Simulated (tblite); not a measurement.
Compound: C₇H₉N₃Si.
SMILES: `Cc1cc([SiH3])c2n[nH]nc2c1`

Method: GFN2-xTB as coded in tblite; computed harmonic values from a numerical Hessian at the method's own geometry, unscaled. Errors from tens to a few hundred cm⁻¹ against measured bands are possible. Modes of hydrogen on silicon can be 10 to 20 % off.

Harmonic wavenumbers (cm⁻¹): 61.0, 80.7, 116.5, 134.8, 135.1, 224.3, 277.9, 345.1, 382.2, 435.6, 435.9, 507.4, 532.0, 559.9, 583.3, 621.8, 638.8, 708.3, 740.5, 773.2, 777.0, 785.4, 828.2, 834.1, 891.1, 915.5, 973.8, 1001.8, 1030.1, 1031.9, 1140.6, 1150.1, 1188.6, 1232.2, 1316.2, 1337.1, 1347.5, 1386.3, 1403.9, 1422.1, 1479.9, 1481.2, 1531.8, 1553.8, 1613.4, 2235.1, 2266.2, 2269.3, 3004.1, 3016.8, 3044.7, 3065.1, 3095.3, 3417.5.

A = 1122, B = 1040, C = 544.8 MHz; mass 163.057 u (most abundant isotopes); point group Cs, symmetry number 1.

Question: What is the zero-point energy?

Answer: ½Σν̃ = 31681 cm⁻¹ = 90.58 kcal/mol.

Question: What is S at 350 K and 1 bar for an ideal gas of classical rigid rotors and harmonic oscillators?

Answer: Translation 42.00, rotation 31.08, vibration 36.28: S = 109.4 cal/(mol K).

Question: And Cp and H(350 K) − H(0)?

Answer: Cp = 49.00 cal/(mol K), of which vibrations give 41.05 (their classical limit is 54 R = 107.3); H(350 K) − H(0) = 9.71 kcal/mol without the zero-point energy, 6.93 from vibrations.

Question: Which modes carry the vibrational entropy at 350 K?

Answer: 61.0 cm⁻¹: 4.74; 80.7 cm⁻¹: 4.19; 116.5 cm⁻¹: 3.47; 134.8 cm⁻¹: 3.19; 135.1 cm⁻¹: 3.18; 224.3 cm⁻¹: 2.22 cal/(mol K); the other 48 give 15.30 together.

Question: What must be added to the electronic energy to get the Gibbs energy at 350 K and 1 bar?

Answer: ZPE + [H(350 K) − H(0)] − T·S = 90.58 + 9.71 − 38.28 = 62.01 kcal/mol.

Hindered rotation and anharmonicity are outside this model.
